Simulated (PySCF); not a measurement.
Someone meant to run CASSCF(2,4)/6-31G (PySCF) on C₄H₁₀Mg, singlet, geometry from GFN2-xTB (such geometries of metal compounds can be far from the true shape).

Here is a job for PySCF.
```python
from pyscf import gto, scf, mcscf
import numpy

mol = gto.Mole()
mol.atom = '''
    Mg    0.80097197   -0.45942904   -0.34186728
    C    -0.51739856   -0.53812041    1.34553013
    C    -0.08631045   -1.50151835    2.44762368
    H    -1.51594935   -0.82839553    0.99053173
    H    -0.61697839    0.46892860    1.77171676
    H     0.88596577   -1.21884806    2.85657787
    H    -0.01862412   -2.52399183    2.06988591
    H    -0.80357728   -1.50433524    3.27737011
    C     0.33329586    0.81349192   -1.99812785
    C    -0.68729014    1.78775850   -1.42774291
    H    -0.12369420    0.26254517   -2.82872604
    H     1.17974285    1.37552831   -2.40651851
    H    -0.24182690    2.39278940   -0.63233567
    H    -1.54105047    1.24720679   -1.00837027
    H    -1.06945197    2.47205102   -2.19142282
'''
mol.basis = '6-31g'
mol.verbose = 4
mol.build()

mf = scf.RHF(mol)
mf.kernel()
mc = mcscf.CASSCF(mf, 4, 2)
mc.fix_spin_(ss=0.0)
mc.max_cycle_macro = 1
mc.kernel()
occ = numpy.linalg.eigvalsh(mc.fcisolver.make_rdm1(mc.ci, mc.ncas, mc.nelecas))[::-1]
ss = mc.fcisolver.spin_square(mc.ci, mc.ncas, mc.nelecas)[0]
print('natural occupations', occ.round(4), ' <S^2>', round(ss, 4))
```

What the program printed (banner, timings and long lists left out):

```
******** <class 'pyscf.mcscf.mc1step.CASSCF'> ********
CAS (1e+1e, 4o), ncore = 22, nvir = 43
max_cycle_macro = 1
max_cycle_micro = 4
conv_tol = 1e-07
conv_tol_grad = None
orbital rotation max_stepsize = 0.02
orbital rotation threshold for CI restart = 0.01
augmented hessian ah_max_cycle = 30
augmented hessian ah_conv_tol = 1e-12
augmented hessian ah_linear dependence = 1e-14
augmented hessian ah_level shift = 1e-08
augmented hessian ah_start_tol = 2.5
augmented hessian ah_start_cycle = 3
augmented hessian ah_grad_trust_region = 3
kf_trust_region = 3
kf_interval = 4
ci_response_space = 4
ci_grad_trust_region = 3
with_dep4 0
natorb = False
canonicalization = True
sorting_mo_energy = False
ao2mo_level = 2
internal_rotation = False
******** <class 'pyscf.fci.addons.SpinPenaltyFCISolver'> ********
max. cycles = 50
conv_tol = 1e-08
davidson only = True
linear dependence = 1e-12
level shift = 0.001
max iter space = 12
nroots = 1
pspace_size = 400
spin = None
CASCI E = -356.762716051778  S^2 = 0.0000000
Set conv_tol_grad to 0.000316228
macro iter   1 ( 21 JK    4 micro), CASSCF E = -356.769567704663  dE = -6.85165289e-03  S^2 = 0.0000000
               |grad[o]|=0.00347  |grad[c]|=0.0139  |ddm|=0.116  |maxRot[o]|=0.223
1-step CASSCF not converged,   1 macro ( 21 JK   4 micro) steps
CASSCF canonicalization
Density matrix diagonal elements [1.97539516e+00 2.29457085e-02 6.65256695e-06 1.65247535e-03]
CASSCF energy = -356.769567704663
CASCI E = -356.769567704663  E(CI) = -1.10750222624148  S^2 = 0.0000000
natural occupations [1.9759 0.024  0.     0.    ]  <S^2> 0.0
```

Q: Find the mistake and give the fix.

A: max_cycle_macro is too small. The run doesn't converge: `1-step CASSCF not converged,   1 macro ( 21 JK   4 micro) steps`. Mend: leave the default.
```diff
 mc.fix_spin_(ss=0.0)
-mc.max_cycle_macro = 1
 mc.kernel()
```
The mended run converges to -356.78089 Eh.
